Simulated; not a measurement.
Reactions of `F[SiH2]OC[SiH3]`.

Program: an electronic-structure code. Geometries: PBE0-D4/def2-TZVP. ΔE: electronic, gas phase. CCSD(T)/CBS is the MP2 limit (def2-TZVPP, def2-QZVPP) plus CCSD(T) − MP2 in def2-TZVPP, frozen cores. This one scheme is used for every species, atoms too. Functionals use def2-TZVPP. B3LYP here is the variant with VWN-RPA as its local correlation; programs differ in this. No spin–orbit coupling; open shells (•) take unrestricted orbitals. Spin–orbit coupling would lower the free atoms: a little for C, F, O, Si. Bonds to Ge, Se are less sure, by a few kJ/mol each and by 10 to 20 or more in all where they break to atoms, as the def2 sets lack core-valence functions. Scalar relativity is left out up to krypton. One conformer a species, not always the lowest. Close contacts that the SMILES don't draw, and that count in the energies: Cl···B 2.28 Å in `B[SiH2][SiH2]Cl`.

| reaction | B3LYP-D4 (eV) | CCSD(T)/CBS(def2) (eV) |
| --- | --- | --- |
| `F[SiH2]OC[SiH3]` + H₂O → `O[SiH2]OC[SiH3]` + H–F | 0.52 | 0.52 |
| `F[SiH2]OC[SiH3]` + `NC(N)O` → `NC(O)N[SiH3]` + `CO[SiH2]F` | -0.67 | -0.67 |
| `F[SiH2]OC[SiH3]` + `B[SiH2][SiH2]Cl` → `B[SiH2]OC[SiH3]` + `F[SiH2][SiH2]Cl` | 0.38 | 0.43 |
| `F[SiH2]OC[SiH3]` + `NC(N)(F)F` → `NC(F)(F)N[SiH3]` + `CO[SiH2]F` | -0.65 | -0.66 |
| `F[SiH2]OC[SiH3]` + `B[Se]C=O` → `B[Se][SiH2]F` + `O=COC[SiH3]` | 0.08 | 0.04 |
| `F[SiH2]OC[SiH3]` → `FC[SiH2]O[SiH3]` | 0.45 | 0.50 |
| `F[SiH2]OC[SiH3]` + H₂ → `CO[SiH2]F` + SiH₄ | -0.41 | -0.40 |
| `F[SiH2]OC[SiH3]` → C• + F• + 7 H• + O• + 2 Si• | 43.82 | 44.08 |
| `F[SiH2]OC[SiH3]` + `C#[C][GeH2][SiH3]` → `F[SiH2][GeH2][SiH3]` + `C#COC[SiH3]` | 1.95 | 2.14 |
| `F[SiH2]OC[SiH3]` + H₂Se → `F[SiH2]OC[SeH]` + SiH₄ | 0.18 | 0.20 |

Largest T1 diagnostic: 0.016, for `B[Se]C=O`.

Wall times of runs on species here (2 to 14 atoms): PBE0-D4/def2-TZVPP single point (23 runs), 0.05 to 9.6 s each on 2 to 4 threads; CCSD(T)/def2-TZVPP single point (23 runs), 0.1 s to 14 min each on 2 to 4 threads, plus one NVIDIA H100 GPU for one of the runs. They ran on various AMD EPYC, Arm Neoverse and Intel Xeon processors (where recorded). Some hosts and some GPUs were shared, so the times are rough. The program was a development build.
